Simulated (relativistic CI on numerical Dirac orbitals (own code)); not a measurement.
# What each ingredient does to the levels of Lv XXXIX

Base calculation: Dirac-Coulomb-Breit CI, orbitals from a KLI potential per configuration, model QED (radiative potential, 1s self-energy scaled to tabulated hydrogen-like ionisation energies up to Z = 110 and extrapolated), unscaled Slater integrals.

CI space (outside the closed core [Kr] 4d10 4f14): 5s²5p⁶5d¹⁰, 5s²5p⁶5d⁹5f, 5s²5p⁶5d⁹6s, 5s²5p⁶5d⁹5g, 5s²5p⁵5d¹⁰5f, 5s²5p⁶5d⁹6p, 5s²5p⁵5d¹⁰5g, 5s5p⁶5d¹⁰5f, 5s²5p⁶5d⁹6d, 5s²5p⁵5d¹⁰6s, 5s5p⁶5d¹⁰5g, 5s²5p⁶5d⁹6f, 5s²5p⁶5d⁹7s, 5s²5p⁵5d¹⁰6p, 5s²5p⁶5d⁹7p, 5s²5p⁶5d⁹6g, 5p⁶5d¹⁰5f², 5p⁶5d⁹5f³, 5p⁶5d⁹5f²6s, 5p⁶5d⁹5f²5g, 5p⁵5d¹⁰5f³, 5p⁶5d⁹5f²6p, 5p⁵5d¹⁰5f²5g. Double excitations out of closed p, d and f shells are left out; levels of such configurations are missing from the list, as are those of other unlisted configurations, and high levels can miss mixing partners. These lack a partner that the ground configuration has and come out too high: 5s²5p⁶5d⁹6d, 5s²5p⁵5d¹⁰6s, 5s²5p⁶5d⁹6f, 5s²5p⁶5d⁹7s, 5s²5p⁵5d¹⁰6p.

Variants: (1) QED terms removed. Shifts of the energy above 5s²5p⁶5d¹⁰ ¹S0, in cm⁻¹, for the lowest level and the first level of each name with at least 55 % of one term (blank where a level changes its place among those of its configuration and J or its character, or is not in the variant):

| Level | Base | Δ(1) |
| --- | --- | --- |
| 5s²5p⁶5d¹⁰ ¹S0 | 0 | 0 |
| 5s²5p⁶5d⁹5f ³P°0 | 1730266 | +646 |
| 5s²5p⁶5d⁹5f ³P°1 | 1755281 | +624 |
| 5s²5p⁶5d⁹5f ³F°3 | 1806560 | +637 |
| 5s²5p⁶5d⁹5f ³H°6 | 1863137 | +325 |
| 5s²5p⁶5d⁹5f ³F°4 | 1899435 | +325 |
| 5s²5p⁶5d⁹5f ³G°5 | 1912812 | +324 |
| 5s²5p⁶5d⁹5f ³D°1 | 1988554 | +261 |
| 5s²5p⁶5d⁹5f ³H°4 | 2145222 | +51 |
| 5s²5p⁶5d⁹6s ³D3 | 2153539 | -8347 |
| 5s²5p⁶5d⁹6s ¹D2 | 2167036 | -8321 |
| 5s²5p⁶5d⁹5f ³G°3 | 2198379 | +47 |
| 5s²5p⁶5d⁹5f ¹P°1 | 2454954 | +96 |
| 5s²5p⁶5d⁹6s ³D1 | 2526644 | -8952 |

At this charge energies of transitions that change n are usually good to better than 1 %, and those within a shell (Δn = 0) to a few per cent.

Ionisation energy from the two ground configurations alone: base 1423.22 eV.

LS names give the leading component of a level, which can be under half, so a name can repeat, a term be missing and a line seem to break the LS rules.

Cost: of two timed runs behind this, the shorter took 3.4 s of wall time and the longer 4.1 s, on one thread of Arm Neoverse V2. The hosts were shared with other jobs, which can slow a run.
